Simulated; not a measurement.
Reactions of H5InSi (`[SiH3][InH2]`).

Calculated with an electronic-structure code (gas phase, PBE0-D4/def2-TZVP geometries, no zero-point term in ΔE). CCSD(T)/CBS is the MP2 limit (def2-TZVPP, def2-QZVPP) plus CCSD(T) − MP2 in def2-TZVPP, frozen cores. This one scheme is used for every species. def2 core potentials past Kr. For Ga, Ge, In, Se, Sn outer-core shells are correlated without core-valence functions, which leaves a few kJ/mol of doubt a bond. Scalar relativity is left out up to krypton. Each species was taken in one conformer, which may not be the lowest. Close contacts that the SMILES don't draw, and that count in the energies: S···B 2.08 Å in `B[SiH](F)S`; S···B 2.09 Å in `B[SiH](F)[S][InH2]`.

```tsv
reaction	CCSD(T)/CBS(def2) (kJ/mol)
`[SiH3][InH2]` + `O[SiH2][SiH2]O` → `O[SiH2][SiH](O)[SiH3]` + `[InH3]`	32
`[SiH3][InH2]` + `N=C(O)O` → `N=C(O)[O][InH2]` + SiH₄	-38
`[SiH3][InH2]` + `C[S][AlH][OH]` → `C[S][AlH][O][InH2]` + SiH₄	-34
`[SiH3][InH2]` + `C[SeH]` → `C[Se][SiH3]` + `[InH3]`	-28
`[SiH3][InH2]` + `C[Se][SiH3]` → `[SiH3]C[Se][SiH3]` + `[InH3]`	?
`[SiH3][InH2]` + `C[O][SnH]([OH])[Cl]` → `C[O][SnH]([Cl])[O][SiH3]` + `[InH3]`	?
`[SiH3][InH2]` + `[OH][Ge][OH]` → `[OH][Ge][O][SiH3]` + `[InH3]`	-74
`[SiH3][InH2]` + `[SiH3][SiH2]S` → `[SiH3][SiH2][InH2]` + `[SiH3]S`	-11
`[SiH3][InH2]` + `B[SiH](F)S` → `B[SiH](F)[S][InH2]` + SiH₄	?
`[SiH3][InH2]` + `[SiH3][N]([SiH3])[GaH2]` → `[SiH3][N]([SiH3])[InH2]` + `[SiH3][GaH2]`	31
```

(1) Fill in the missing values. (An estimate is asked.)

Largest T1 diagnostic: 0.016, for `N=C(O)[O][InH2]`.

Results:

(1) Computed: `[SiH3][InH2]` + `C[Se][SiH3]` → `[SiH3]C[Se][SiH3]` + `[InH3]`: +35.6 kJ/mol; `[SiH3][InH2]` + `C[O][SnH]([OH])[Cl]` → `C[O][SnH]([Cl])[O][SiH3]` + `[InH3]`: -74.3 kJ/mol; `[SiH3][InH2]` + `B[SiH](F)S` → `B[SiH](F)[S][InH2]` + SiH₄: -121.0 kJ/mol.

Wall times of runs on species here (4 to 13 atoms): PBE0-D4/def2-TZVPP single point (24 runs), 0.45 to 8 s each on 2 to 4 threads, plus one NVIDIA H100 GPU for one of the runs; PBE0-D4/def2-TZVP vibrational analysis (20 runs), 9 s to 4 min each on 2 to 4 threads, plus one NVIDIA H100 GPU for one of the runs. They ran on various AMD EPYC, Arm Neoverse and Intel Xeon processors (where recorded). Some hosts and some GPUs were shared, so the times are rough. The program was a development build.
